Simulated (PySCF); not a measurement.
³³S chemical shifts

PySCF 2.14.0 with density-fitted response routines calculation with GFN2-xTB geometry and shielding tensors at PBE0/pcSseg-1 (GIAO); isolated molecule, averaged over atoms made equivalent by symmetry, fast rotation or ring inversion, non-relativistic Hamiltonian, a single conformation.

Shieldings were converted by a linear fit to measured shifts: ³³S (scatter 33.3 ppm rms vs sulfate, solution or neat liquid). Occasional misses reach two or three times the rms, and more in compound classes unlike the fitted ones.

Question: Give the ³³S shifts of `CSC[SiH2][SiH2]P`, `SCC[SiH2]C(Cl)Cl`, `CS[Si@](C)([SiH3])P`.

Answer: 
```tsv
compound	environment	δ (ppm)
CSC[SiH2][SiH2]P	sulfide sulfur	-361
SCC[SiH2]C(Cl)Cl	thiol sulfur	-345
CS[Si@](C)([SiH3])P	sulfur bonded to C, Si	-468
```

Question: Match the shifts -358, -438, -500, -608 ppm to `CS[C@H]([SiH3])[SiH2]P`, `C[SiH2][Si@@H](P)SC`, `CC[SiH2]S[SiH2]P`, `C[C@@H]([SiH3])S[SiH2]P`.

Answer: -358: CS[C@H]([SiH3])[SiH2]P (sulfide sulfur); -438: C[C@@H]([SiH3])S[SiH2]P (sulfur bonded to C, Si); -500: C[SiH2][Si@@H](P)SC (sulfur bonded to C, Si); -608: CC[SiH2]S[SiH2]P (sulfur bonded to 2 Si).

Run times: 7 timed runs behind this (PBE0/pcSseg-1 NMR shielding; inputs of 15 to 17 atoms) needed 31 to 69 s of wall time each (median 52 s), on one thread of Arm Neoverse N1 or Arm Neoverse V1. The hosts were shared, so the times are rough.
